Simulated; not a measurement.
Reaction (SMILES): C[SiH](C)[SiH3] -> [SiH3]CC[SiH3]
Geometries: B3LYP-D3(BJ)/def2-TZVP minima from the program, one conformer each, not searched for the lowest. Frequencies are from the program.

Wanted: isomerisation energy (enthalpy at 298 K, with B3LYP-D3(BJ) rigid-rotor harmonic-oscillator terms), in eV. Cores are frozen in the correlated levels unless marked. Spin-orbit coupling is left out. No relativistic terms. CBS marks a two-point X^-3 extrapolation of the correlation energy; Hartree-Fock from the larger set. The bracket is a focal-point correction in the basis named.

```tsv
level	program	isomerisation energy (eV)
revPBE-D3(BJ)/def2-TZVPD	unnamed code + dftd3	0.66
PBE0/def2-SVP	unnamed code	0.57
PBE0-D4/def2-TZVPD	unnamed code + dftd4	0.64
HSE06/def2-TZVPD	unnamed code	0.64
LC-wPBE-D4/def2-TZVPD	unnamed code + dftd4	0.60
RPA@PBE/cc-pV(T+d)Z	unnamed code	0.47
MP2/aug-cc-pV(Q+d)Z	unnamed code	0.50
MP2/cc-pV(Q+d)Z	unnamed code	0.50
SCS-MP2/6-31G*	unnamed code	0.51
CCSD/6-31G*	unnamed code	0.56
CCSD(T)/cc-pV(D+d)Z	unnamed code	0.41
CCSD(T)/aug-cc-pV(Q+d)Z	unnamed code	0.54
CCSD(T)/cc-pV(Q+d)Z	unnamed code	0.54
RI-MP2/CBS(aug-cc-pV(T+d)Z,aug-cc-pV(Q+d)Z)+[CCSD(T)-MP2]/aug-cc-pV(Q+d)Z	unnamed code	0.55
CCSD(T)/CBS(aug-cc-pV(T+d)Z,aug-cc-pV(Q+d)Z)	unnamed code	0.56
```
